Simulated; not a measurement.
```yaml
crystal:
  periodic: [false, false, false]
  atoms:
    - {symbol: Ga, position_ang: [-0.006298, 0.010884, -1.348801]}
    - {symbol: P, position_ang: [0.001624, -0.004648, 1.139480]}
    - {symbol: H, position_ang: [0.702236, 1.035182, 1.798307]}
    - {symbol: H, position_ang: [0.566064, -1.138224, 1.773738]}
    - {symbol: H, position_ang: [-1.248582, 0.065721, 1.801503]}
    - {symbol: Cl, position_ang: [2.123090, -0.011883, -1.717949]}
    - {symbol: Cl, position_ang: [-1.050111, 1.865007, -1.722559]}
    - {symbol: Cl, position_ang: [-1.088023, -1.822040, -1.723719]}
basis:
  gaussian: {orbitals: aug-cc-pVDZ, fitting: {mean_field: def2-universal-jkfit}}
hamiltonian: {xc: {name: HF}}
correlation: {method: mp2, frozen_orbitals: {Ga: 9}}
```

```sh
$ dft run in.yaml --threads 2 --pin off --events-out ev --progress --plain --max-ram 32768MiB --backend cpu
```

Shortened log:

```
Functional definition: HF
Error: "frozen_orbitals" has no count for P
```

Task: What is wrong with this run?

Result: Frozen orbitals are typed for one element alone, and the program wants a count for each (the count typed has to fit that element's core, too). The program refused the input.

Time and hardware: the run behind this (8 atoms in its input) lasted 0.05 s of wall time on 2 threads of AMD EPYC 7R13. The host was shared, so the time is rough. The program was a development build.
